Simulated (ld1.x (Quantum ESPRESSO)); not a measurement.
# Ra (Z = 88): TM pseudisation with PBEsol, scalar-relativistic reference atom.

```
Element                 : Ra
Generator               : ld1.x (Quantum ESPRESSO) 7.5
Type                    : norm-conserving Troullier–Martins (Kleinman–Bylander form)
Functional              : PBEsol
Relativity              : scalar-relativistic
Frozen core             : [Xe] 4f14 5d10 6s2
Valence charge          : 8
Reference configuration : 6p6 6d0.5 7s1.5 7p0
Partial waves           : 6p (bound): rc 2.30 bohr; 6d (bound): rc 4.20 bohr; 7s (bound): rc 3.85 bohr
Local potential         : the s channel
Core correction         : Bessel-smoothed model core, default radius (core density twice the valence density)
```

Calculated quality:

```json
{
  "Cutoffs needed": "30 Ry and 40 Ry (the cutoffs (Ry, on a coarse ladder) from which the occupation-weighted sum of valence levels, in a spherical-Bessel basis at the reference potential, stays within 10 and 1 mRy of its value at 400 Ry)",
  "Ghost test": "no extra level below or beside the all-electron valence levels (p, d, s, f tested) (spherical-Bessel basis up to 400 Ry, 20 bohr box)",
  "Largest excitation error": "-365 meV (all-electron minus pseudo) for 6p6 6d0 7s0 7p1, out of 7 test configurations"
}
```

Generation and tests took about 1.7 s on one core of a shared server CPU.
